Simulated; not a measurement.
Reaction (formal exchange of groups at a C–O bond): `N#COCO` + `BO` → `OBCO` + `N#CO`

Computed with an electronic-structure code on PBE0-D4/def2-TZVP structures; ΔE is electronic, products minus reactants. CCSD(T)/CBS adds triple-zeta CCSD(T) − MP2 to the extrapolated MP2 energy (def2 sets, frozen cores). This one scheme is used for every species. DFT in def2-TZVPP. HSE06 is defined as in plane-wave codes. Each species was taken in one conformer, which may not be the lowest.

```json
{"level": "HSE06", "ΔE (kcal/mol)": "-12.1"}
{"level": "HF/CBS(def2)", "ΔE (kcal/mol)": "-8.2"}
```

(1) What does CCSD(T)/CBS give? (Best estimate.)

(2) What do rigid-rotor, harmonic-oscillator terms from PBE0-D4/def2-TZVP frequencies (298.15 K, 1 bar) make of the CCSD(T)/CBS value? (An estimate is asked.)

Largest T1 diagnostic among the species: 0.014.

Answers

(1) Computed: -12.0 kcal/mol. The listed levels differ from it by -0.1, 3.8 kcal/mol.

(2) The program gave: ΔZPE = 0.0 kcal/mol, ΔH = -11.9 kcal/mol, ΔS = -3 J/(mol·K), ΔG = -11.7 kcal/mol.

In def2-TZVPP, CCSD(T) changes the Hartree–Fock value by −2.7 kcal/mol (the triples alone add +0.3 kcal/mol) and MP2 changes it by −3.1 kcal/mol. From BLYP to BHLYP (50 % exact exchange), in def2-TZVPP and without D4, ΔE moves by −0.9 kcal/mol. At CCSD(T), def2-SVP lies +3.2 kcal/mol from the extrapolated value and def2-TZVPP +1.2 kcal/mol.

CCSD(T)/CBS has its own doubt, a few kJ/mol and more with outer-core shells, so smaller differences from it don't rank the levels.

Wall times of runs on species here (4 to 9 atoms): CCSD(T)/def2-SVP single point (4 runs), 0.3 to 4.8 s each; PBE0-D4/def2-TZVPP single point (4 runs), 0.65 to 3.3 s each; PBE0-D4/def2-TZVP relaxation (4 runs), 3.9 to 49 s each; PBE0-D4/def2-TZVP vibrational analysis (4 runs), 13 s to 2 min each. They ran on 2 threads of various AMD EPYC and Arm Neoverse processors (where recorded). Some hosts were shared, and the program was a development build.
